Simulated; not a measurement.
Reactions of F2H3NSeSn, SMILES `[NH2][Sn]([F])([F])[SeH]`.

Isolated molecules relaxed with PBE0-D4/def2-TZVP; ΔE leaves out vibrations. CBS: MP2 limit from def2 TZ/QZ plus the TZ coupled-cluster correction, frozen cores. This one scheme is used for every species, atoms too. Functionals use def2-TZVPP. B3LYP here is the variant with VWN-RPA as its local correlation; programs differ in this. Open shells (•) are unrestricted, without spin–orbit coupling. Spin–orbit coupling would lower the free atoms: a little for F; clearly for Se; strongly for Sn. Elements past krypton have def2 core potentials. For Se, Sn outer-core shells are correlated without core-valence functions, so the limit isn't a true one: a few kJ/mol of doubt a bond, and 10 to 20 or more in all where bonds break to atoms. Scalar relativity is left out up to krypton. One conformer a species, not always the lowest.

```
                                                             reaction  B97M-V (kcal/mol)  B3LYP-D4 (kcal/mol)  revPBE-D4 (kcal/mol)  PBE-D4 (kcal/mol)
 `[NH2][Sn]([F])([F])[SeH]` + NH₃ → `[NH2][Sn]([NH2])([F])[F]` + H₂Se               17.5                 18.4                  18.4               18.9
    `[NH2][Sn]([F])([F])[SeH]` + H–F → `[F][Sn]([F])([F])[SeH]` + NH₃              -12.9                -10.0                  -9.4               -9.6
`[NH2][Sn]([F])([F])[SeH]` + CH₃OH → `C[O][Sn]([NH2])([F])[F]` + H₂Se               13.1                 15.0                  15.3               15.9
   `[NH2][Sn]([F])([F])[SeH]` + H–F → `[NH2][Sn]([F])([F])[F]` + H₂Se                5.1                  9.1                   9.6                9.9
            `[NH2][Sn]([F])([F])[SeH]` → 2 F• + 3 H• + N• + Se• + Sn•              599.4                591.8                 589.4              611.5
```

(1) Give the CCSD(T)/CBS values in the same order. (Estimate.)

Largest T1 diagnostic: 0.014, for `[NH2][Sn]([F])([F])[F]`.

Results:

(1) The calculation gave: 17.9, -8.1, 14.5, 10.2, 605.3 kcal/mol.

Wall-clock times of runs on species here (2 to 11 atoms): revPBE-D4/def2-TZVPP single point (9 runs), 0.15 to 3.1 s each on 2 to 4 threads; PBE-D4/def2-TZVPP single point (9 runs), 0.2 to 4.2 s each on 2 to 4 threads; CCSD(T)/def2-TZVPP single point (9 runs), 0.25 s to 4.2 min each on 2 to 4 threads, plus one NVIDIA H100 GPU for one of the runs; PBE0-D4/def2-TZVP vibrational analysis (9 runs), 1.2 s to 2.2 min each on 2 to 4 threads, plus one NVIDIA H100 GPU for one of the runs. They ran on various AMD EPYC and Arm Neoverse processors (where recorded). Some hosts and some GPUs were shared with other jobs. The program was a development build.
